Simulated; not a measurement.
The same path of Cl₂FHSi (5 atoms, charge 0, multiplicity 1) was run twice with different band settings. Lost on the way: Si1–Cl2, Si1–H3. Made: Cl2–H3.

Computed with RKS PBE-D4/def2-SVP.

Relaxed end points:

```xyz
5
Properties=species:S:1:pos:R:3
Si 0.303 -0.029 0.091
Cl 0.635 -0.037 2.116
H 1.593 0.000 -0.650
F -0.557 1.299 -0.276
Cl -0.799 -1.675 -0.450
```

```xyz
5
Properties=species:S:1:pos:R:3
Si -0.264 -0.026 -0.936
Cl 1.480 -0.120 1.547
H 2.524 0.167 0.827
F -1.145 1.223 -0.312
Cl -1.420 -1.684 -0.293
```

Common settings: movable images 9; climbing image yes; spring 5.0 eV/Å²; optimiser quadratic models (default); force threshold 0.05 eV/Å; iteration limit 60; end points relaxed.

| run | start path |
| --- | --- |
| 1 | through a guess of the saddle point |
| 2 | straight line |

Question: What does each run give, and how far can it be trusted?

Answer: Run 1: converged after 13 iterations, highest image 2.623 eV above the first end. A vibrational analysis at the climbing image gives one clearly imaginary mode, 767i cm⁻¹: a first-order saddle point.
Run 2: converged after 10 iterations, highest image 2.622 eV above the first end. Another band between the same ends (9 images) ends at a top of the same energy, where a vibrational analysis finds 1 clearly imaginary mode.
The orbitals stay closed-shell, which can raise the energy where a bond breaks towards radicals; this wasn't checked here.

Wall time of the runs: PBE-D4/def2-SVP relaxation (2 runs, 5 atoms), 10 to 29 s each; PBE-D4/def2-SVP vibrational analysis, 34 s; PBE-D4/def2-SVP path search (2 runs, 5 atoms), 2.9 to 3.7 min each. They ran on one thread of Arm Neoverse V2. The times give a sense of scale, and aren't a controlled comparison. The hosts were shared with other jobs. The program was a development build.
